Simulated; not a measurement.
Results of a calculation; reference values are marked as such.
All-electron atom: Bk III in [Rn] 5f9. Level of theory: scalar-relativistic Kohn-Sham, r2SCAN, spin-polarised, spherical densities, finite nucleus; open shells are filled with parallel spins first (spin-orbit coupling, left out, can overturn this in heavy ions); meta-GGA in the generalised Kohn-Sham scheme; Fermi nuclear charge, rms radius 5.82 fm (estimated from 0.836 A^(1/3) + 0.57 fm) (a radial shooting solver on a logarithmic mesh with Libxc functionals).

Unscreened Slater integrals over Kohn-Sham orbitals (hartree). They are taken over the spin-up orbitals.

| integral | value |
|---|---|
| F0(5f,5f) | 0.76282 |
| F2(5f,5f) | 0.37409 |
| F4(5f,5f) | 0.24266 |
| F6(5f,5f) | 0.17759 |
| F0(5f,6p) | 0.61133 |
| F2(5f,6p) | 0.27030 |
| G2(5f,6p) | 0.18086 |
| G4(5f,6p) | 0.13256 |
| F0(5f,6s) | 0.70685 |
| G3(5f,6s) | 0.22202 |
| F0(6p,6p) | 0.54397 |
| F2(6p,6p) | 0.29712 |
| F0(6p,6s) | 0.59656 |
| G1(6p,6s) | 0.36737 |
| F0(6s,6s) | 0.67625 |

Derived for the open shells (J is the average intra-shell exchange parameter used in DFT+U). 5f: F4/F2 = 0.649, F6/F2 = 0.475, J = (286 F2 + 195 F4 + 250 F6)/6435 = 0.03088 hartree.

Cost: the calculation behind this needed 0.33 s of wall time on one thread (processor not recorded).
